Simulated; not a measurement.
Seven cases of atomisation energy with Al to Br (electronic energies, kcal/mol); geometries: B3LYP-D3(BJ)/def2-TZVP. The cases were drawn at random from those of this class that have a high level and all functionals, leaving out states under which another spin lies or may lie. Left out are anions, K, Ca, elements past Kr, ionisation of Li, Na and Mg, pi-pi* triplets of linear molecules and other triplets made from a closed-shell parent. Runs that doubt their state, and full CI more than 15 mEh from coupled cluster, are set aside; a case stays where another high level and all functionals remain. AFQMC serves as high level only in triple zeta or larger, with a steady walk, a bar under 0.8 kcal/mol and agreement with other high levels or trials where they ran; where none ran, an unstable determinant or (outside 3d species) a high T1 diagnostic also bars it, so strongly correlated cases are thinned. No case was kept or dropped by the size of a functional's miss. High levels with a bar over 0.5 kcal/mol are left out too, and the seventh case lies inside the range of the six. Affinities count positive where energy is released, gaps as the second state minus the first. B3LYP is by the program in def2-TZVPD. High levels: P = CCSD(T)/CBS(cc-pV(Q+d)Z,cc-pV(5+d)Z) + [CCSDT(Q) - CCSD(T)]/cc-pV(T+d)Z + core + X2C; Q = CCSD(T)/CBS(cc-pV(T+d)Z,cc-pV(Q+d)Z) + [CCSDT(Q) - CCSD(T)]/cc-pV(D+d)Z + core + X2C; R = CCSD(T)/CBS(cc-pVTZ,cc-pVQZ) + [CCSDT(Q) - CCSD(T)]/cc-pVDZ; S = CCSD(T)/CBS(cc-pVTZ,cc-pVQZ) + [CCSDT(Q) - CCSD(T)]/cc-pVTZ + [CCSDTQ - CCSDT(Q)]/cc-pVDZ. Radicals and triplets start from unrestricted determinants; spin-orbit coupling is neglected. Correlated methods leave the cores frozen (noble-gas shells, and filled d and f shells in the p block). Rows without X2C or -DK are non-relativistic. CBS(X,Y): correlation extrapolated as X^-3, Hartree-Fock from the larger set (Q,5: extrapolated as (X+1)exp(-9√X)). A bracket is a step between two methods taken in the basis named. Functionals run without relativity, which enters their misses. 'core' is core correlation in cc-pwCVTZ (1s frozen past Ne), 'X2C' scalar relativity in cc-pVTZ-DK, both at CCSD(T). Where a partner has so few electrons that a lower coupled-cluster level is exact, that level stands in. The UHF reference of H4OPSi ([O][SiH2]P, doublet) is spin-contaminated (<S^2> up to 0.03 over the pure value in the sets run).

```
case                                    B3LYP  level  high level
--------------------------------------  -----  -----  ----------
AlH4SF (SMILES S.[F][AlH2])             474.8      Q       485.3
GeH3Se (SMILES [SeH][GeH2], doublet)    270.4      S       273.1
H4SiPO (SMILES [SiH2](P)[O], doublet)   478.1      Q       478.0
AlSiH5 (SMILES [SiH3][AlH2])            420.9      P       424.1
GaNOH4 (SMILES [GaH]([OH])[NH2])        519.3      R       530.5
Si2H4F (SMILES F[SiH2][SiH2], doublet)  491.1      Q       498.3
AlP2H5 (SMILES [AlH]([PH2])[PH2])       492.5      Q    withheld
```

Fit a straight line from B3LYP to the high level over the first six rows by least squares, predict the seventh, and compare with the calculation.

Means: B3LYP 442.43, high level 448.22. Sxx = 40655.8, Sxy = 41670, slope 1.0249, intercept -5.23 kcal/mol; residual standard deviation 4.4 kcal/mol. Seventh row: 1.0249·(492.5) -5.23 = 499.5 kcal/mol. The calculation gave 496.1 kcal/mol: the line differs from it by +3.4, B3LYP itself by -3.6.
